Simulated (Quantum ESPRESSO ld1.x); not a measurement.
All-electron atom: Np II in [Rn] 5f5 7s1 (not the ground configuration). Method: Dirac Kohn-Sham, relativistic LDA (MacDonald-Vosko exchange, VWN5 correlation), spin-unpolarised, spherical densities, point nucleus; open shells are shared between the two j in proportion to 2j + 1; computed with ld1.x of Quantum ESPRESSO 7.5.

Normalised radial functions P(r) = r R(r) (large component), r in bohr:

```
   r/bohr * 6p1/2 (the largest magnitude, 0.92, reaches the edge; | marks zero)
 0.001015                             *
 0.001398                             *
 0.001925                             |*
 0.002652                             |*
 0.003622                             |*
 0.004989                             | *
  0.00687                             | *
 0.009461                             |  *
  0.01292                             |   *
   0.0178                             |    *
  0.02451                             |    *
  0.03376                             |   *
  0.04612                             |*
  0.06351                          *  |
  0.08746                      *      |
   0.1204                        *    |
   0.1645                             | *
   0.2266                             |         *
    0.312                             |    *
   0.4297                    *        |
   0.5871               *             |
   0.8085                             *
    1.113                             |                    *
    1.533                             |                          *
    2.095                             |                  *
    2.885                             |       *
    3.973                             | *
    5.471                             *
    7.474                             *
    10.29                             *
```

6p1/2: eigenvalue -34.985 eV, 4 radial nodes at r = 0.0516, 0.153, 0.355, 0.803 bohr, <r> = 1.63 bohr, 90 % of the charge inside 2.36 bohr.

Timing: the run behind this took 2.3 s on one thread (processor not recorded).
